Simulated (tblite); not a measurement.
Calculated harmonic vibrations of the isolated species, GFN2-xTB (tblite), most abundant isotopes, no scaling. The method is semi-empirical: single wavenumbers can be off by several per cent or more. Modes of hydrogen on phosphorus and silicon can be 10 to 20 % off. One conformer each. Open shells enter through the occupations alone, without spin polarisation, and single modes of such species can be off by tens of per cent. Thermal functions are those of the rigid rotor and harmonic oscillator, without mixing of conformers.

Question: Order these by their zero-point energy, highest first (kJ/mol).
A. `CCOC[SiH]N` [radical]
B. `CC(C)[C@@H]1PC[C@@H]1C`
C. `C/C=C/S(C)(=O)=O`
D. `C[CH][Si@H](O)NC` [radical]
E. `CCn1cc(C(C)=O)nn1`
F. `C/C(CF)=C(/Cl)[CH]Cl` [radical]

Answer: B (531.7), E (391.3), A (338.4), D (332.6), C (300.2), F (248.5).

```csv
SMILES,atoms,mass (u),symmetry number,modes under 300 cm⁻¹,ZPE (kJ/mol),S translation (J/(mol K)),S rotation,S vibration,S spin,S,Cp
CC(C)[C@@H]1PC[C@@H]1C,23,130.09,1,8,531.7,169.6,121.3,106.5,0.0,397.4,165.5
CCn1cc(C(C)=O)nn1,19,139.07,1,7,391.3,170.4,123.9,135.2,0.0,429.5,158.3
CCOC[SiH]N,16,104.05,1,7,338.4,166.8,116.5,112.4,5.8,401.5,139.9
C[CH][Si@H](O)NC,16,104.05,1,8,332.6,166.8,116.4,119.0,5.8,407.9,148.7
C/C=C/S(C)(=O)=O,15,120.02,1,7,300.2,168.6,118.0,103.2,0.0,389.7,139.3
C/C(CF)=C(/Cl)[CH]Cl,14,154.98,1,8,248.5,171.8,126.0,114.1,5.8,417.7,143.3
```

Entropies and Cp are for 298.15 K and 1 bar.

Time and hardware: 6 timed runs behind this (GFN2-xTB harmonic vibrations; inputs of 14 to 23 atoms) needed 0.39 to 1.5 s of wall time each (median 0.43 s), on one thread of various Arm Neoverse processors. The hosts were shared with other jobs.
